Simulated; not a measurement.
Start from `O=C(O)c1cccc(O)c1` and change one atom or group to get `COc1cccc(C(=O)O)c1`.

PBE0-D4/def2-TZVP geometries, multiplicity 1. Each molecule was computed in one conformer, which needn't be the lowest.

```csv
property,`O=C(O)c1cccc(O)c1`
HOMO–LUMO gap (PBE0/def2-TZVPP) / eV,5.40
LUMO energy (B3LYP/def2-TZVPP) / eV,-1.66
size of the dipole moment (ωB97M-V/def2-TZVPP) / D,2.67
size of the dipole moment (PBE/def2-TZVPP) / D,2.77
size of the dipole moment (B3LYP/def2-TZVPP) / D,2.78
HOMO energy (PBE0/def2-TZVPP) / eV,-6.87
```

(1) What does the change do to each property? (Estimate.)

## Answers

(1) The calculation gave: 
```csv
property,`COc1cccc(C(=O)O)c1`,shift
HOMO–LUMO gap (PBE0/def2-TZVPP) / eV,5.30,-0.10
LUMO energy (B3LYP/def2-TZVPP) / eV,-1.63,0.03
size of the dipole moment (ωB97M-V/def2-TZVPP) / D,2.57,-0.10
size of the dipole moment (PBE/def2-TZVPP) / D,2.72,-0.05
size of the dipole moment (B3LYP/def2-TZVPP) / D,2.66,-0.12
HOMO energy (PBE0/def2-TZVPP) / eV,-6.74,0.13
```

Dipoles are sizes alone; their direction can turn.

Positive LUMOs are unbound, so they and the gaps depend on the basis.

B3LYP here is the variant with VWN-RPA as its local correlation; programs differ in this.

Wall times of runs on species here (16 to 19 atoms): PBE0-D4/def2-TZVPP single point (2 runs), 2.1 to 2.2 s each on one NVIDIA H100 GPU, with 2 to 4 threads; PBE0-D4/def2-TZVP vibrational analysis, 3 min on one NVIDIA H100 GPU, with 2 threads. The processor was AMD EPYC 7R13. The hosts and some GPUs were shared, and the program was a development build.
